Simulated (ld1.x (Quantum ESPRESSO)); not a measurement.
**Pseudopotential generation for Dy: ultrasoft, PBE, scalar-relativistic.**

* Element: dysprosium
* Generator: ld1.x (Quantum ESPRESSO) 7.5
* Type: ultrasoft
* Functional: PBE
* Relativity: scalar-relativistic
* Frozen core: [Kr] 4d10 4f9
* Valence charge: 11
* Reference configuration: 5s2 5p6 5d1 6s1 6p0 (charge +1)
* Partial waves: 5s (bound): rcut 1.65, rcutus 2.30 bohr; 6s (bound): rcut 1.65, rcutus 2.30 bohr; 5p (bound): rcut 1.95, rcutus 2.40 bohr; 6p (bound, empty): rcut 1.95, rcutus 2.40 bohr; 5d (bound): rcut 1.60, rcutus 2.05 bohr; 5d channel at 4.45 Ry: rcut 1.60, rcutus 2.05 bohr
* Local potential: all-electron potential smoothed inside 1.55 bohr (lloc = -2)
* Core correction: none
* Augmentation charge: built from norm-conserving waves at rcut, not smoothed further

All-electron outer shells of the reference configuration (PBE, scalar-relativistic, ld1.x):

| shell | level (eV) | outermost node (bohr) | outermost maximum (bohr) |
| --- | --- | --- | --- |
| 5s | -59.29 | 0.63 | 1.14 |
| 5p | -34.97 | 0.67 | 1.30 |
| 4f | -15.64 | – | 0.53 |
| 6s | -9.53 | 1.54 | 3.11 |
| 5d | -8.27 | 0.76 | 1.89 |
| 6p | -5.82 | 1.84 | 4.00 |

(1) Is the overlap operator S = 1 + Σ q|β⟩⟨β| positive definite (Bessel basis up to 400 Ry)?

A Bessel basis up to 400 Ry misses an occupied level by 0.40 Ry, so cutoffs and ghosts were not judged. The potential misses its own reference levels by up to 1.1 eV, so it is not fit for use.

Results:

(1) Yes: its lowest eigenvalue is 0.07 (p channel).

Its largest configuration-test error is -749 meV (5s2 5p6 5d1 6s2 6p0). Test run stopped at test 2 of 7 (negative rho).

Timing: the run behind this took 1.9 s on one thread (processor not recorded).
